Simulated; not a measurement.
`N#COBO` + `FC([SiH3])Cl` → `OBC(F)Cl` + `N#CO[SiH3]`  (redistribution)

Calculated with an electronic-structure code (gas phase, PBE0-D4/def2-TZVP geometries, no zero-point term in ΔE). CCSD(T)/CBS adds triple-zeta CCSD(T) − MP2 to the extrapolated MP2 energy (def2 sets, frozen cores). DFT in def2-TZVPP. B3LYP here is the variant with VWN-RPA as its local correlation; programs differ in this. HSE06 is defined as in plane-wave codes. One conformer a species, not always the lowest.

| level | ΔE (kJ/mol) | difference from CCSD(T)/CBS |
| --- | --- | --- |
| LDA (SPW92) | 15.3 | 9.9 |
| PBE-D4 | 11.9 | 6.5 |
| revPBE-D4 | 10.7 | 5.3 |
| BLYP-D4 | 7.1 | 1.7 |
| r2SCAN-D4 | 8.2 | 2.8 |
| B97M-V | 8.6 | 3.2 |
| PBE0-D4 | 10.4 | 5.0 |
| r2SCANh-D4 | 8.1 | 2.7 |
| r2SCAN0-D4 | 7.9 | 2.5 |
| HSE06-D4 | 10.6 | 5.2 |
| BHLYP-D4 | 4.5 | -0.9 |
| CAM-B3LYP-D4 | 5.6 | 0.2 |
| ωB97X-V | 6.1 | 0.7 |
| ωB97M-V | 7.2 | 1.8 |
| PBE | 12.0 | 6.6 |
| BLYP | 7.4 | 2.0 |
| r2SCAN | 8.3 | 2.9 |
| PBE0 | 10.5 | 5.1 |
| B3LYP | 6.4 | 1.0 |
| r2SCANh | 8.2 | 2.8 |
| r2SCAN0 | 8.0 | 2.6 |
| HSE06 | 10.7 | 5.3 |
| BHLYP | 4.1 | -1.3 |
| CAM-B3LYP | 5.7 | 0.3 |
| LC-ωPBE | 8.4 | 3.0 |
| RPA@PBE/def2-TZVPP | 2.6 | -2.8 |
| HF/def2-SVP | 11.1 | 5.7 |
| MP2/def2-SVP | 14.3 | 8.9 |
| CCSD/def2-SVP | 14.8 | 9.4 |
| CCSD(T)/def2-SVP | 15.7 | 10.3 |
| HF/def2-TZVPP | 2.8 | -2.6 |
| SCS-MP2/def2-TZVPP | 2.1 | -3.3 |
| CCSD/def2-TZVPP | 4.6 | -0.8 |
| CCSD(T)/def2-TZVPP | 5.1 | -0.3 |
| HF/def2-QZVPP | 2.6 | -2.8 |
| MP2/def2-QZVPP | 3.3 | -2.1 |
| SCS-MP2/def2-QZVPP | 2.3 | -3.1 |
| HF/CBS(def2) | 2.5 | -2.9 |
| MP2/CBS(def2) | 3.5 | -1.9 |
| CCSD/CBS(def2) | 4.9 | -0.5 |
| CCSD(T)/CBS | 5.4 | 0 |

(1) What do rigid-rotor, harmonic-oscillator terms from PBE0-D4/def2-TZVP frequencies (298.15 K, 1 bar) make of the CCSD(T)/CBS value? (An estimate is asked.)

Largest T1 diagnostic among the species: 0.015.

Answers

(1) The program gave: ΔZPE = +1.4 kJ/mol, ΔH = +6.7 kJ/mol, ΔS = 5 J/(mol·K), ΔG = +5.1 kJ/mol.

From BLYP to BHLYP (50 % exact exchange), in def2-TZVPP and without D4, ΔE moves by −3.3 kJ/mol. At CCSD(T), def2-SVP lies +10.3 kJ/mol from the extrapolated value and def2-TZVPP −0.3 kJ/mol. Leaving LDA and LC-ωPBE aside and taking each functional with its dispersion term where it has one, the values spread over 7.4 kJ/mol, from BHLYP-D4 to PBE-D4. LDA lies +3.2 kJ/mol from PBE without D4.

CCSD(T)/CBS has its own doubt, a few kJ/mol and more with outer-core shells, so smaller differences from it don't rank the levels.

Wall times of runs on species here (7 to 8 atoms): revPBE-D4/def2-TZVPP single point (4 runs), 1.7 to 2.5 s each; BHLYP-D4/def2-TZVPP single point (4 runs), 2.2 to 3.5 s each; CAM-B3LYP-D4/def2-TZVPP single point (4 runs), 2.5 to 4 s each; r2SCANh-D4/def2-TZVPP single point (4 runs), 4 to 6.5 s each; wB97M-V/def2-TZVPP single point (4 runs), 9 to 14 s each; PBE0-D4/def2-TZVP vibrational analysis (4 runs), 74 s to 2.3 min each. They ran on 2 threads of AMD EPYC 7B13 or Arm Neoverse V1. The hosts were shared with other jobs. The program was a development build.
